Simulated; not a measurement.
Values are calculated unless marked as measured or tabulated.
Species: Np XL. Configuration: [Kr] 4d10 4f8. Level of theory: scalar-relativistic Kohn-Sham, r2SCAN, spin-polarised, spherical densities, finite nucleus; open shells are filled with parallel spins first (spin-orbit coupling, left out, can overturn this in heavy ions); meta-GGA in the generalised Kohn-Sham scheme; Fermi nuclear charge, rms radius 5.7436 fm (a radial shooting solver on a logarithmic mesh with Libxc functionals).

Normalised radial functions P(r) = r R(r), r in bohr:

```
   r/bohr * 4p up, o 4p down, + 4f down (the largest magnitude, 2, reaches the edge; | marks zero, & curves that meet)
 0.001106                             &
 0.001417                             &
 0.001802                             &
  0.00229                             +&
 0.002911                             +&
 0.003701                             +&
 0.004705                             + &
 0.005981                             +  &
 0.007604                             +   &
 0.009744                             +    &
  0.01239                             +      &
  0.01575                             +        &
  0.02002                             +          &
  0.02545                             +           &
  0.03235                             +           &
  0.04113                             |+       &
  0.05228                             | + &
    0.067                         &   |  +
  0.08517                &            |     +
   0.1083            &                |         +
   0.1376                &            |              +
    0.175                             &                   +
   0.2224                             |               &        +
   0.2828                             |                         +&
   0.3595                             |                     +   &
   0.4606                             |              + &
   0.5856                             |      &+
   0.7444                             | &+
   0.9464                             &+
```

4p up: eigenvalue -2464.1 eV, 2 radial nodes at r = 0.0596, 0.176 bohr, <r> = 0.325 bohr, 90 % of the charge inside 0.466 bohr. 4p down: eigenvalue -2449.0 eV, 2 radial nodes at r = 0.0596, 0.176 bohr, <r> = 0.326 bohr, 90 % of the charge inside 0.467 bohr. 4f down: eigenvalue -1731.5 eV, 0 radial nodes, <r> = 0.312 bohr, 90 % of the charge inside 0.471 bohr.

Cost: the calculation behind this took 0.19 s of wall time on one thread (processor not recorded).
